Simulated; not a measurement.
Cost and result up the ladder for `CCCCCCCCCCCC` (38 atoms). The state is a singlet with charge 0. Geometry: PBE-D4/def2-SVP.

Cartesian coordinates in Å:
```
C -0.5666 -2.7651 4.2428
C 0.8016 -2.1214 4.4773
C 1.8452 -2.4312 3.3918
C 1.4714 -1.9998 1.9655
C 1.2299 -0.4943 1.8012
C 1.0246 -0.0311 0.3522
C -0.2442 -0.5728 -0.3181
C -0.4518 -0.1078 -1.7662
C -0.7070 1.3938 -1.9357
C -0.9813 1.8094 -3.3834
C -1.2365 3.3091 -3.5628
C -1.5158 3.7134 -5.0106
H -1.2563 -2.5706 5.0890
H -1.0571 -2.3779 3.3258
H -0.4808 -3.8668 4.1293
H 1.2041 -2.4615 5.4560
H 0.6804 -1.0202 4.5774
H 2.0471 -3.5257 3.3913
H 2.8068 -1.9468 3.6737
H 0.5753 -2.5660 1.6298
H 2.2891 -2.3078 1.2763
H 0.3471 -0.1854 2.4052
H 2.0953 0.0542 2.2359
H 1.9104 -0.3251 -0.2571
H 1.0046 1.0799 0.3358
H -1.1303 -0.2812 0.2920
H -0.2227 -1.6837 -0.3036
H -1.3097 -0.6651 -2.2038
H 0.4343 -0.3994 -2.3754
H 0.1614 1.9745 -1.5528
H -1.5703 1.6920 -1.2973
H -1.8561 1.2387 -3.7714
H -0.1219 1.5037 -4.0233
H -0.3592 3.8761 -3.1778
H -2.0916 3.6120 -2.9176
H -1.6960 4.8033 -5.1076
H -2.4102 3.1906 -5.4102
H -0.6630 3.4559 -5.6735
```

The program on 4 threads of Arm Neoverse V1 on a shared host. Times are rough, and most runs start from the orbitals of an earlier one. PBE0-D4/def2-TZVP serves as the yardstick here, not as an exact answer. Differences are given only for rows in sets of like size (and for xTB, whose basis is part of the method), since another set adds its own error. Binding counts from free atoms at the same level (C triplet, H doublet; other spins of the atoms weren't run), without zero-point energy or a counterpoise term.

B3LYP takes the VWN-RPA correlation. Correlated methods freeze 12 core orbitals. The rows differ in basis, and correlated rows in double-zeta sets carry the largest basis error.

Correlated methods converge slowly with the basis, most of all in double-zeta sets.

| level | functions | wall time | binding energy per atom (eV) | difference from PBE0-D4/def2-TZVP (eV) |
| --- | --- | --- | --- | --- |
| HF/6-31G | 160 | 2.6 s | 3.06 | – |
| B3LYP-D4/6-31G | 160 | 4.9 s | 4.13 | – |
| PBE-D4/def2-SVP | 298 | 6 s | 4.28 | – |
| PBE0-D4/def2-SVP | 298 | 12 s | 4.24 | – |
| PBE-D4/def2-TZVP | 528 | 13 s | 4.24 | 0.04 |
| MP2/def2-SVP | 298 | 14 s | 4.05 | – |
| r2SCAN-D4/def2-TZVP (with forces) | 528 | 26 s | 4.17 | -0.03 |
| B3LYP-D4/def2-TZVP | 528 | 28 s | 4.16 | -0.03 |
| PBE0-D4/def2-TZVP (with forces) | 528 | 47 s | 4.19 | 0.00 |
| B97M-V/def2-TZVP | 528 | 59 s | 4.16 | -0.03 |
